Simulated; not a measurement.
One change: `FCO[SiH2][SeH]` becomes `O[SiH2]OCF`.

PBE0-D4/def2-TZVP geometries, multiplicity 1. Each molecule was computed in one conformer, which needn't be the lowest.

Scalar relativity is left out up to krypton. Spin–orbit coupling is left out; it splits and shifts lone-pair levels of the heavy atoms by tenths of an eV.

| property | `FCO[SiH2][SeH]` |
| --- | --- |
| LUMO energy (ωB97M-V/def2-TZVPP) / eV | 1.71 |
| HOMO–LUMO gap (B3LYP/def2-TZVPP) / eV | 6.81 |
| LUMO energy (B3LYP/def2-TZVPP) / eV | -0.37 |
| LUMO energy (PBE/def2-TZVPP) / eV | -0.98 |
| HOMO–LUMO gap (ωB97M-V/def2-TZVPP) / eV | 11.32 |
| HOMO energy (PBE0/def2-TZVPP) / eV | -7.44 |

(1) Give the same properties after the change, and the shifts. (Best estimate.)

Results:

(1) The calculation gave: 
| property | `O[SiH2]OCF` | shift |
| --- | --- | --- |
| LUMO energy (ωB97M-V/def2-TZVPP) / eV | 1.86 | 0.15 |
| HOMO–LUMO gap (B3LYP/def2-TZVPP) / eV | 8.66 | 1.85 |
| LUMO energy (B3LYP/def2-TZVPP) / eV | -0.02 | 0.35 |
| LUMO energy (PBE/def2-TZVPP) / eV | -0.57 | 0.41 |
| HOMO–LUMO gap (ωB97M-V/def2-TZVPP) / eV | 13.12 | 1.80 |
| HOMO energy (PBE0/def2-TZVPP) / eV | -8.89 | -1.45 |

With PBE0 the HOMO falls by 1.45 eV and the LUMO rises by 0.40 eV, so the gap widens by about 1.85 eV. PBE moves the HOMO by -0.98 eV and ωB97M-V by -1.65 eV.

B3LYP here is the variant with VWN-RPA as its local correlation; programs differ in this.

Positive LUMOs are unbound, so they and the gaps depend on the basis.

Wall times of runs on species here (10 atoms): PBE0-D4/def2-TZVPP single point (2 runs), 2.8 to 3.9 s each; wB97M-V/def2-TZVPP single point (2 runs), 9.5 to 15 s each; PBE0-D4/def2-TZVP relaxation (2 runs), 40 s to 2.8 min each. They ran on 4 threads of Arm Neoverse N1 or Intel Xeon at 2.6 GHz. The hosts were shared, so the times are rough. The program was a development build.
